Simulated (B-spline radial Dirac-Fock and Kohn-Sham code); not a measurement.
Calculated with a radial atomic solver, using Dirac-Fock energy differences between relaxed states, corrected for Breit and QED terms. Free neutral atoms.

Q: Order these X-ray lines by photon energy, lowest first.
A. Pb Lα1
B. Er Lγ2
C. Gd Lβ7
D. Cs Lγ3
E. Tl Lβ15
F. Fm Lℓ

A: D (5550.4 eV), C (7196.3 eV), B (9387.0 eV), A (10550.1 eV), E (12246.4 eV), F (13651.6 eV).
